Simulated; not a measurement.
Species: the uranium ion U+. Configuration: [Rn] 5f3 7s2. Calculated with a radial shooting solver on a logarithmic mesh with Libxc functionals: scalar-relativistic Kohn-Sham, BLYP, spin-unpolarised, spherical densities, finite nucleus; Fermi nuclear charge, rms radius 5.8571 fm.

Unscreened Slater integrals over Kohn-Sham orbitals (cm^-1).

| integral | value |
|---|---|
| F0(7s,7s) | 53480 |
| F0(7s,5f) | 66626 |
| G3(7s,5f) | 5251.4 |
| F0(7s,6p) | 65052 |
| G1(7s,6p) | 6716.9 |
| F0(7s,6s) | 66642 |
| G0(7s,6s) | 2835.8 |
| F0(5f,5f) | 137900 |
| F2(5f,5f) | 67156 |
| F4(5f,5f) | 43276 |
| F6(5f,5f) | 31553 |
| F0(5f,6p) | 118790 |
| F2(5f,6p) | 55141 |
| G2(5f,6p) | 40343 |
| G4(5f,6p) | 29108 |
| F0(5f,6s) | 134940 |
| G3(5f,6s) | 45247 |
| F0(6p,6p) | 109240 |
| F2(6p,6p) | 59697 |
| F0(6p,6s) | 119310 |
| G1(6p,6s) | 74359 |
| F0(6s,6s) | 134240 |

Derived for the open shells (J is the average intra-shell exchange parameter used in DFT+U). 5f: F4/F2 = 0.644, F6/F2 = 0.470, J = (286 F2 + 195 F4 + 250 F6)/6435 = 5522 cm^-1.

The run behind this took 0.27 s on one thread (processor not recorded).
